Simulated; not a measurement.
Program: an electronic-structure code.

The input (input.yaml):

```yaml
crystal:
  periodic: [false, false, false]
  atoms:
    - { symbol: C, position_ang: [-1.516032, 1.307742, -0.079129] }
    - { symbol: O, position_ang: [-2.292639, 0.100073, 0.132955] }
    - { symbol: Si, position_ang: [-1.168613, -1.253342, 0.365788] }
    - { symbol: F, position_ang: [-2.068777, -2.535054, -0.190009] }
    - { symbol: Al, position_ang: [0.793518, -0.676718, -0.762191] }
    - { symbol: C, position_ang: [2.309225, -0.010675, 0.216579] }
    - { symbol: H, position_ang: [-2.18234, 2.097209, -0.502479] }
    - { symbol: H, position_ang: [-1.049059, 1.733934, 0.850973] }
    - { symbol: H, position_ang: [-0.65213, 1.18165, -0.815183] }
    - { symbol: H, position_ang: [-1.053087, -1.47045, 1.825209] }
    - { symbol: H, position_ang: [0.92466, -0.882423, -2.258971] }
    - { symbol: H, position_ang: [2.085278, 0.246963, 1.265167] }
    - { symbol: H, position_ang: [3.122309, -0.75896, 0.237845] }
    - { symbol: H, position_ang: [2.734787, 0.891151, -0.257654] }
basis:
  gaussian: { orbitals: STO-3G }
hamiltonian:
  xc: pbe
  dispersion: d4
neb:
  order_check: false
  images: 3
  f_tol: 0.03
  max_iterations: 8
  climbing: true
  final_atoms:
    - { symbol: C, position: [-1.47384266, 1.37462997, 0.51408601] }
    - { symbol: O, position: [-1.90492545, 0.40199359, -0.4883762] }
    - { symbol: Si, position: [-1.21470828, -1.16960628, -0.07445584] }
    - { symbol: F, position: [-2.03717904, -2.15422632, -1.13470824] }
    - { symbol: Al, position: [1.10831003, -1.32021517, -0.23617257] }
    - { symbol: C, position: [2.19966612, 0.24285429, -0.49196023] }
    - { symbol: H, position: [-1.93086404, 2.35677206, 0.24991026] }
    - { symbol: H, position: [-1.80106922, 1.12904157, 1.56049233] }
    - { symbol: H, position: [-0.36176183, 1.53290021, 0.5553637] }
    - { symbol: H, position: [-1.70314419, -1.48931419, 1.28992792] }
    - { symbol: H, position: [1.78818093, -2.67216312, -0.12036442] }
    - { symbol: H, position: [1.68520502, 1.04728616, -1.0445314] }
    - { symbol: H, position: [2.49793069, 0.67366816, 0.48169222] }
    - { symbol: H, position: [3.13530191, 0.01747908, -1.03200355] }
  initial_path: idpp
```

Launched with:

```bash
$ dft run input.yaml --threads 1 --pin off --max-ram 2048MiB --backend cpu --events-out ev --progress --plain --runs-dir out
```

Question: Does this input run?

Answer: The program refused the input.

```
Error: 14 input errors — fix all and re-run
  1. invalid value for `neb.final_atoms`: atom 0 takes position alone, and under basis.gaussian position_ang alone
  2. invalid value for `neb.final_atoms`: atom 1 takes position alone, and under basis.gaussian position_ang alone
  3. invalid value for `neb.final_atoms`: atom 2 takes position alone, and under basis.gaussian position_ang alone
  4. invalid value for `neb.final_atoms`: atom 3 takes position alone, and under basis.gaussian position_ang alone
  5. invalid value for `neb.final_atoms`: atom 4 takes position alone, and under basis.gaussian position_ang alone
  6. invalid value for `neb.final_atoms`: atom 5 takes position alone, and under basis.gaussian position_ang alone
  7. invalid value for `neb.final_atoms`: atom 6 takes position alone, and under basis.gaussian position_ang alone
[...]
 12. invalid value for `neb.final_atoms`: atom 11 takes position alone, and under basis.gaussian position_ang alone
 13. invalid value for `neb.final_atoms`: atom 12 takes position alone, and under basis.gaussian position_ang alone
 14. invalid value for `neb.final_atoms`: atom 13 takes position alone, and under basis.gaussian position_ang alone
```

Run time: the PBE-D4/STO-3G path search behind this (14 atoms in its input) lasted 0.03 s of wall time on one thread of Arm Neoverse V1. The host was shared with other jobs. The program was a development build.
